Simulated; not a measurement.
Reaction (ligand exchange at a Ga–C bond): `[SiH3][CH](S)[GaH2]` + `NC[SiH3]` → `[SiH3]C[NH][GaH2]` + `[SiH3]CS`

Calculated with an electronic-structure code (gas phase, PBE0-D4/def2-TZVP geometries, no zero-point term in ΔE). CBS: MP2 limit from def2 TZ/QZ plus the TZ coupled-cluster correction, frozen cores. DFT in def2-TZVPP. For Ga outer-core shells are correlated without core-valence functions, which leaves a few kJ/mol of doubt a bond. Scalar relativity is left out up to krypton. One conformer a species, not always the lowest. Close contacts that the SMILES don't draw, and that count in the energies: Ga···S 2.58 Å in `[SiH3][CH](S)[GaH2]`.

```json
{"level": "revPBE-D4", "ΔE (kcal/mol)": "-9.9", "difference from CCSD(T)/CBS": "-0.1"}
{"level": "PBE0-D4", "ΔE (kcal/mol)": "-9.4", "difference from CCSD(T)/CBS": "0.4"}
{"level": "CAM-B3LYP-D4", "ΔE (kcal/mol)": "-12.8", "difference from CCSD(T)/CBS": "-3.0"}
{"level": "ωB97X-V", "ΔE (kcal/mol)": "-11.2", "difference from CCSD(T)/CBS": "-1.4"}
{"level": "B2PLYP", "ΔE (kcal/mol)": "-12.2", "difference from CCSD(T)/CBS": "-2.4"}
{"level": "PBE-QIDH", "ΔE (kcal/mol)": "-9.7", "difference from CCSD(T)/CBS": "0.1"}
{"level": "PBE0", "ΔE (kcal/mol)": "-9.9", "difference from CCSD(T)/CBS": "-0.1"}
{"level": "r2SCAN0", "ΔE (kcal/mol)": "-9.8", "difference from CCSD(T)/CBS": "0.0"}
{"level": "BHLYP", "ΔE (kcal/mol)": "-13.0", "difference from CCSD(T)/CBS": "-3.2"}
{"level": "LC-ωPBE", "ΔE (kcal/mol)": "-11.0", "difference from CCSD(T)/CBS": "-1.2"}
{"level": "CCSD/def2-SVP", "ΔE (kcal/mol)": "-13.9", "difference from CCSD(T)/CBS": "-4.1"}
{"level": "MP2/def2-TZVPP", "ΔE (kcal/mol)": "-10.1", "difference from CCSD(T)/CBS": "-0.3"}
{"level": "HF/def2-QZVPP", "ΔE (kcal/mol)": "-14.8", "difference from CCSD(T)/CBS": "-5.0"}
{"level": "MP2/def2-QZVPP", "ΔE (kcal/mol)": "-9.8", "difference from CCSD(T)/CBS": "0.0"}
{"level": "SCS-MP2/def2-QZVPP", "ΔE (kcal/mol)": "-11.1", "difference from CCSD(T)/CBS": "-1.3"}
{"level": "HF/CBS(def2)", "ΔE (kcal/mol)": "-14.8", "difference from CCSD(T)/CBS": "-5.0"}
{"level": "CCSD(T)/CBS", "ΔE (kcal/mol)": "-9.8", "difference from CCSD(T)/CBS": "0"}
```

Largest T1 diagnostic among the species: 0.015.

In def2-TZVPP, CCSD(T) changes the Hartree–Fock value by +3.8 kcal/mol (the triples alone add +0.7 kcal/mol) and MP2 changes it by +4.3 kcal/mol. At CCSD(T), def2-SVP lies −3.8 kcal/mol from the extrapolated value and def2-TZVPP −0.8 kcal/mol. Leaving LDA and LC-ωPBE aside and taking each functional with its dispersion term where it has one, the values, not all of them listed here, spread over 3.5 kcal/mol, from CAM-B3LYP-D4 to HSE06-D4. LDA lies +0.9 kcal/mol from PBE without D4.

CCSD(T)/CBS has its own doubt, a few kJ/mol and more with outer-core shells, so smaller differences from it don't rank the levels.

Wall times of runs on species here (9 to 12 atoms): revPBE-D4/def2-TZVPP single point (4 runs), 1.4 to 2.4 s each; LC-wPBE/def2-TZVPP single point (4 runs), 2 to 3 s each; PBE0-D4/def2-TZVPP single point (4 runs), 1.9 to 3.4 s each; wB97X-V/def2-TZVPP single point (4 runs), 4.8 to 9.5 s each; PBE0-D4/def2-TZVP relaxation (4 runs), 18 to 39 s each; PBE0-D4/def2-TZVP vibrational analysis (4 runs), 81 s to 2.4 min each. They ran on 2 to 4 threads of various Arm Neoverse and Intel Xeon processors. The hosts were shared with other jobs. The program was a development build.
